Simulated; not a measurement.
**One elementary step**

Start structure (BSiH$_{5}$Cl$_{2}$O, closed shell), relaxed at PBE0-D4/def2-TZVP:

```
10
angstrom
B -0.9016 0.3170 -1.1406
H -0.7586 1.0832 -2.0434
Cl -0.4510 -1.4080 -1.5577
Cl -2.5099 0.4884 -0.2940
H -0.0430 1.5192 0.4041
O 0.1964 0.6952 -0.0383
Si 0.9585 -0.5014 0.9557
H 1.4865 0.3654 2.0384
H -0.0341 -1.4498 1.4857
H 2.0568 -1.1092 0.1900
```

The step: BHCl₂ ([Cl][BH][Cl]) + SiH₄O ([OH][SiH3]) → BSiH₃Cl₂O ([SiH3][O][B]([Cl])[Cl]) + H₂; bonds formed: H2–H5; dative contacts that become bonds: B1–O6; bonds broken: B1–H2, H5–O6. Basis: def2-TZVPP and def2-QZVPP; cores frozen in the correlated methods. Extrapolation: Hartree–Fock as exp(−7.88 √X), correlation as X^−2.97. Energies below are by CCSD(T) at an estimated basis limit (MP2 extrapolated from triple and quadruple zeta, plus CCSD(T) − MP2 in triple zeta).

(1) What are the electronic barrier and the energy of the step, from the start structure to the end structure? (To be estimated.)

The T1 diagnostic stays at or below 0.012.

## Answers

(1) By the calculation: Barrier 127.4 kJ/mol; step energy -72.4 kJ/mol (downhill); reverse barrier, their difference, 199.9 kJ/mol. Barrier and step energy count from the start structure, the reverse barrier from the end structure.

The saddle point: One imaginary mode of 1450i cm⁻¹.
```csv
pair,start (Å),saddle (Å),end (Å)
B1–O6,1.60,1.52,1.33
H2–H5,2.59,1.05,0.75
B1–H2,1.19,1.34,3.16
H5–O6,0.97,1.23,3.25
```

Zero-point energy (harmonic, PBE0-D4): ZPE is 151.4 kJ/mol at the start and 136.7 kJ/mol at the saddle, so the barrier goes from 127.4 to 112.7 kJ/mol.

The step is the kind of ligand exchange by which a precursor binds to a hydroxyl group, or is hydrolysed, in atomic layer deposition of oxides.

Labels in which every atom is bracketed show which atoms are joined, not bond orders.

For scale, one of the runs: CCSD(T)/def2-TZVPP, 258 basis functions, launched by `dft run in.yaml --threads 8 --pin off --events-out ev --progress --plain --max-ram 19148MiB`. The run took 49 s on 8 CPU threads of an Intel Xeon Platinum 8259CL (shared host), with 5.7 GiB of host memory at its peak.
